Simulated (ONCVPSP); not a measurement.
francium ONCV: all-electron and pseudo phase curves

Fr, optimised norm-conserving Vanderbilt (ONCV), made with ONCVPSP 4.0.1 (PBE, scalar-relativistic). Core [Xe] 4f14 5d10, reference 6s2 6p6 6d1. Waves: 6s: rc 2.90 bohr, ncon 4, nbas 9, qcut 3.2 1/bohr, 2 projectors, debl 3.6 Ha; 6p: rc 3.45 bohr, ncon 3, nbas 7, qcut 5 1/bohr, 1 projector; 6d: rc 4.00 bohr, ncon 3, nbas 6, qcut 2.7 1/bohr, 2 projectors, debl 1.4 Ha; f scattering state at 0.1 Ha: rc 3.95 bohr, ncon 4, nbas 8, qcut 3.2 1/bohr, 2 projectors, debl 0.8 Ha. Local part: polynomial inside 1.95 bohr (lpopt 5, dvloc0 2 Ha). Core correction: polynomial model core, fcfact 0.25.

The phase is arctan(r·R′/R) of the radial function R(r), unwrapped; energies in Ha, scanned from -3 to 5 Ha. A pole is an energy at which the radial function vanishes at the test radius. The pseudo phase is shifted by a multiple of π to meet the all-electron one at the reference energy, and phase errors are pseudo minus all-electron; the curves can meet again beyond the range given. Levels narrower than the energy grid can be missing from the lists of poles. Where the grid stepped over a known ghost or core level, its pole and its step of π were put in at the level’s energy.

| channel | radius (bohr) | reference energy (Ha) | poles, all-electron | poles, pseudo | unbroken range about the reference energy with phases within 0.05 rad | phase error 1 Ha above the reference energy (rad) |
| --- | --- | --- | --- | --- | --- | --- |
| s | 2.95 | -1.07 | -0.95, 2.09 | -0.95, 2.06, 3.33 | below -0.2 | -0.076 |
| p | 3.51 | -0.47 | -0.35, 1.70, 4.89 | -0.35, 1.23, 2.96 | below 0.1 | -0.350 |
| d | 4.05 | -0.02 | -2.14, 0.29, 1.86, 4.28 | 0.29, 1.86, 4.20 | -2.1 to 2.7 | +0.002 |
| f | 4.00 | 0.10 | 0.37, 1.36, 3.20 | 0.37, 1.39, 4.12 | below 1.7 | +0.002 |

Phases in the f channel:

| E (Ha) | all-electron | pseudo |
| --- | --- | --- |
| -2.98 | 1.460 | 1.460 |
| -2.54 | 1.450 | 1.450 |
| -2.10 | 1.438 | 1.438 |
| -1.66 | 1.420 | 1.420 |
| -1.22 | 1.395 | 1.394 |
| -0.78 | 1.350 | 1.350 |
| -0.34 | 1.245 | 1.245 |
| 0.10 | 0.366 | 0.366 |
| 0.54 | -2.030 | -2.013 |
| 0.98 | -4.523 | -4.523 |
| 1.42 | -4.734 | -4.722 |
| 1.86 | -4.978 | -4.858 |
| 2.30 | -7.507 | -5.373 |
| 2.74 | -7.775 | -7.509 |
| 3.18 | -7.852 | -7.729 |
| 3.62 | -7.920 | -7.801 |
| 4.06 | -8.096 | -7.848 |
| 4.50 | -10.599 | -7.900 |
| 4.94 | -10.897 | -8.045 |

The ONCVPSP run behind this took 6.2 s of wall time on one thread (processor not recorded).
